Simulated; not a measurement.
The numbers below are computed, except where a source is named.
Coulomb parameter of the 5f shell of the neptunium ion Np3+ in the model configuration [Rn] 5f3 7p1, as a second difference U = [E(n + 0.25) + E(n - 0.25) - 2 E(n)] / (0.25)^2 with all orbitals relaxed. "Bare": the charge of the atom changes with n. "Screened": the 7p shell takes up the change at fixed total charge, which measures U(5f,5f) + U(7p,7p) - 2 U(5f,7p). Code: a radial shooting solver on a logarithmic mesh with Libxc functionals. Model: scalar-relativistic Kohn-Sham, PBE, spin-unpolarised, spherical densities, finite nucleus; Fermi nuclear charge, rms radius 5.7436 fm.

case                 configuration  E - E(n) (eV)
start                 [Rn] 5f3 7p1          0.000
bare +0.25         [Rn] 5f3.25 7p1         -8.050
bare -0.25         [Rn] 5f2.75 7p1          8.945
screened +0.25  [Rn] 5f3.25 7p0.75         -3.742
screened -0.25  [Rn] 5f2.75 7p1.25          4.059

U(bare) = 14.309 eV, U(screened by 7p) = 5.064 eV, against the Slater integral F0(5f,5f) = 19.295 eV with frozen orbitals.

Run times: 5 timed runs behind this took 0.13 s of wall time each, on one thread (processor not recorded).
